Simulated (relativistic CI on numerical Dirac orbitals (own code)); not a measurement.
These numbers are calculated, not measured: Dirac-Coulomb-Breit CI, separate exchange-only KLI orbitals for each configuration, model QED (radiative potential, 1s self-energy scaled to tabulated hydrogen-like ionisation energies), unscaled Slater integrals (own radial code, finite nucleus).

The strongest absorption lines from the ground level of an ion, among the configurations computed and to levels below about 5590 eV (vacuum wavelength in nm, gf): 0.24056 (1.3), 0.24066 (0.85), 0.24074 (0.46), 0.44849 (1.2), 0.45891 (1.2), 1.3194 (0.85), 1.3243 (0.54), 1.3253 (1.2).

Task: Which ion is it?
A. Bh89+
B. Bh87+
C. Fm80+
D. Fl94+

Result: B. Bh87+ has 20 electrons and the ground level 3s2 3p6 3d2 3F_2; the strongest line goes to 3s2 3p5 3d2 4s 3G°_3. The pattern of lines fixes the number of electrons, and along that sequence the line energies rise steadily with the charge (about as its square where n changes within one kind of shell, about linearly where n is kept but much faster in heavy ions where fine structure, which grows about as Z⁴, sets the gap, and irregularly where shells cross), which fixes Z. Configurations outside the model, such as inner-shell arrays, can give stronger lines. At this charge energies of transitions that change n are usually good to better than 1 %, and those within a shell (Δn = 0) to a few per cent.

LS names give the leading component of a level, which can be under half, so a name can repeat, a term be missing and a line seem to break the LS rules.

Cost: the run behind this needed 1.4 s of wall time on one thread of Arm Neoverse N1. The host was shared with other jobs.
